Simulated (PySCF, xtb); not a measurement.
B(Cl)(H)(iPr) (C3H8BCl), SMILES CC(C)BCl.

GFN2-xTB in xtb at its own geometry gives an orbital gap of 3.90 eV and a dipole moment of 1.54 D.

The structure is a stationary point at ωB97X-D3(BJ)/def2-SVP. Other conformers were not sampled.

Task: What does PySCF with PBE/def2-TZVP give? (Estimate from the structure and the level; the computed values follow.)

Result: gap 4.59 eV (levels -6.81 and -2.23 eV), dipole 1.22 D.
